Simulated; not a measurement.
**CHCl3 ··· GaCl3**

The pair of CHCl3 (SMILES ClC(Cl)Cl, atoms 1–5) and GaCl3 (SMILES Cl[Ga](Cl)Cl, atoms 6–9), both closed shells, in one local arrangement (a lower one may exist), relaxed at PBE0-D4/def2-TZVP:

Cl1  (1.171, -0.278, -0.538)
C2  (-0.158, -0.361, -1.746)
Cl3  (-1.556, -1.163, -1.086)
Cl4  (-0.524, 1.230, -2.362)
H5  (0.245, -0.964, -2.553)
Cl6  (2.204, 0.929, 2.503)
Ga7  (0.243, 0.344, 1.910)
Cl8  (-0.456, -1.572, 2.512)
Cl9  (-1.169, 1.836, 1.359)
(Å)

Computed with an electronic-structure code (basis: def2-TZVPPD, with def2-QZVPPD for the basis limit); correlated methods freeze the cores. Filled d shells of the heavier atoms are correlated. The def2 sets are not built for correlating such inner shells, so the correlated values are less sure here. B3LYP uses VWN-RPA correlation. Extrapolation: Hartree–Fock as exp(−7.88 √X), correlation as X^−2.97. Interaction energies count from these two fragments, frozen as in the pair, with the counterpoise correction; negative means bound.

**Question.** What is the interaction energy by CCSD(T) at an estimated basis limit (MP2 extrapolated from triple and quadruple zeta, plus CCSD(T) − MP2 in triple zeta)? (An estimate is asked for; the value comes from the calculation.)

**Answer.** Computed: -9.27 kcal/mol. Hartree–Fock alone gives -0.67 kcal/mol at the basis limit. It counts from the two fragments frozen as in the pair.

The same quantity by other methods in triple zeta, and each one's difference from that estimate:
```
   method  E_int (kcal/mol)  difference
   PBE-D4             -8.97        0.31
revPBE-D4             -8.98        0.30
  BLYP-D4             -8.64        0.64
r2SCAN-D4             -9.43       -0.15
   B97M-V             -8.72        0.56
  PBE0-D4             -9.52       -0.24
 B3LYP-D4             -9.23        0.05
 HSE06-D4             -9.34       -0.07
  wB97X-V             -9.04        0.24
  wB97M-V             -9.38       -0.10
   B2PLYP             -4.56        4.72
       HF             -0.56        8.72
      MP2             -8.49        0.79
     CCSD             -5.87        3.40
  CCSD(T)             -6.96        2.31
```
Differences are method less estimate.

**Question.** Which atoms make the shortest contact between the fragments?

**Answer.** Cl1 and Ga7, 2.69 Å apart.

No T1 diagnostic of these runs exceeds 0.012.

For scale, one of the runs: CCSD(T)/def2-TZVPPD, 414 basis functions (an equivalent command: `dft run in.yaml --threads 4 --backend cuda`). Hardware: 4 CPU threads and a share of one NVIDIA H100, shared host. Wall time 25 s; peak host memory 0.9 GiB.
